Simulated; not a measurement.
Dispersion coefficients C6 (hartree bohr^6) between ground-configuration atoms and ions, from the Casimir-Polder integral (3/pi) of alpha_A(iw) alpha_B(iw). All-electron calculation, scalar-relativistic Kohn-Sham, LB94 model potential, spin-unpolarised, spherical densities, finite nucleus; Fermi nuclear charge, rms radius of each element as measured or else 0.836 A^(1/3) + 0.57 fm. Program: a radial shooting solver on a logarithmic mesh with Libxc functionals. Response by self-consistent Sternheimer equations with the Hartree and adiabatic LDA kernel, the relativistic mass of each level held fixed and spin-orbit coupling left out. For heavy and open-shell atoms this level of theory can miss by tens of per cent.

C6       Hg    Tl+   Pb2+   Bi3+   At5+   Rn6+   Fr7+   Ra8+
Hg    257.6
Tl+   184.8  134.7
Pb2+  141.3  104.2  81.32
Bi3+  112.4  83.64  65.72  53.40
At5+  76.57  57.75  45.86  37.59  26.82
Rn6+  64.81  49.15  39.20  32.24  23.13  20.00
Fr7+  55.53  42.32  33.88  27.95  20.16  17.46  15.28
Ra8+  48.07  36.79  29.56  24.45  17.72  15.38  13.48  11.91

Static polarisabilities (bohr^3): Hg ([Hg]) 27.73, Tl+ ([Hg]) 17.16, Pb2+ ([Hg]) 11.90, Bi3+ ([Hg]) 8.796, At5+ ([Hg]) 5.390, Rn6+ ([Hg]) 4.381, Fr7+ ([Hg]) 3.624, Ra8+ ([Hg]) 3.040. The combination rule 2 Ca Cb / ((alpha_b/alpha_a) Ca + (alpha_a/alpha_b) Cb) gives 15.35 for Ra8+-Rn6+, against 15.38 from the integral.

Time and hardware: 8 timed runs behind this needed 1.5 to 1.7 s of wall time each (median 1.6 s), on one thread (processor not recorded).
